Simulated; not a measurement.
Pu3+, configuration [Rn] 5f5.

Method: Dirac Kohn-Sham, Wu-Cohen GGA, spin-unpolarised, spherical densities, finite nucleus; open shells are shared between the two j in proportion to 2j + 1; Fermi nuclear charge, rms radius 5.8948 fm; computed with a radial shooting solver on a logarithmic mesh with Libxc functionals.

Energy parts (eV):
part                       energy
total                  -807266.19
kinetic                 998670.84
electron-nucleus      -2090383.04
Hartree                 297931.00
exchange-correlation    -13484.98

Orbitals (lengths in bohr, moments of r in powers of bohr; <r^-3> diverges for s and p1/2; r(90%) holds 90 % of the orbital's charge):
| orbital | occ. | eigenvalue (eV) | r(90%) | <r^-3> | <r> |
|---|---|---|---|---|---|
| 1s1/2 | 2 | -121887.2 | 0.0246 | - | 0.01323 |
| 2s1/2 | 2 | -22973.58 | 0.0867 | - | 0.05470 |
| 2p1/2 | 2 | -22199.61 | 0.0749 | - | 0.04413 |
| 2p3/2 | 4 | -17938.59 | 0.0888 | 38220 | 0.05463 |
| 3s1/2 | 2 | -5858.950 | 0.211 | - | 0.1425 |
| 3p1/2 | 2 | -5499.959 | 0.202 | - | 0.1336 |
| 3p3/2 | 4 | -4512.698 | 0.229 | 9569 | 0.1525 |
| 3d3/2 | 4 | -3937.234 | 0.204 | 1707 | 0.1313 |
| 3d5/2 | 6 | -3739.264 | 0.211 | 1297 | 0.1369 |
| 4s1/2 | 2 | -1530.485 | 0.443 | - | 0.3092 |
| 4p1/2 | 2 | -1366.355 | 0.445 | - | 0.3070 |
| 4p3/2 | 4 | -1106.125 | 0.497 | 2555 | 0.3440 |
| 4d3/2 | 4 | -843.0607 | 0.503 | 429.5 | 0.3398 |
| 4d5/2 | 6 | -795.5123 | 0.519 | 317.3 | 0.3508 |
| 4f5/2 | 6 | -449.4039 | 0.523 | 79.39 | 0.3379 |
| 4f7/2 | 8 | -436.7807 | 0.530 | 74.09 | 0.3433 |
| 5s1/2 | 2 | -362.7898 | 0.903 | - | 0.6400 |
| 5p1/2 | 2 | -297.7447 | 0.944 | - | 0.6636 |
| 5p3/2 | 4 | -234.3938 | 1.06 | 619.3 | 0.7429 |
| 5d3/2 | 4 | -138.5666 | 1.20 | 86.97 | 0.8264 |
| 5d5/2 | 6 | -129.1174 | 1.24 | 63.26 | 0.8543 |
| 5f5/2 | 2.14286 | -28.7944 | 2.04 | 7.558 | 1.279 |
| 5f7/2 | 2.85714 | -27.6562 | 2.10 | 6.869 | 1.312 |
| 6s1/2 | 2 | -74.9402 | 1.99 | - | 1.403 |
| 6p1/2 | 2 | -55.7360 | 2.23 | - | 1.555 |
| 6p3/2 | 4 | -45.0950 | 2.54 | 100.3 | 1.775 |
| 6d3/2 | 0 | -23.2423 | 3.55 | 8.590 | 2.413 |
| 6d5/2 | 0 | -22.3209 | 3.68 | 6.174 | 2.501 |
| 7s1/2 | 0 | -22.3874 | 4.48 | - | 3.184 |
| 7p1/2 | 0 | -17.6446 | 5.15 | - | 3.653 |
| 7p3/2 | 0 | -15.6996 | 5.67 | 19.39 | 4.040 |

The highest occupied level is 5f7/2 at -27.656 eV. For comparison, the ionisation energy in NIST's Atomic Spectra Database is 35.0 eV (semi-empirical). In exact Kohn-Sham theory the highest level is minus the ionisation energy, but local and semilocal functionals leave it too shallow, through self-interaction and a potential that decays too fast; potentials with the right tail come closer. The density falls to 0.001 e/bohr^3 at r = 3.53 bohr. The electron density at the nucleus is 7.239e+06 e/bohr^3. Summed over all electrons, <r^2> = 51.26 bohr^2, which gives a Langevin (diamagnetic) susceptibility term of -40.6 x 10^-6 cm^3/mol.

Beside tabulated values, note that spin-unpolarised runs miss the spin-polarisation part of the exchange energy of open shells.

The run behind this needed 0.23 s on one thread (processor not recorded).
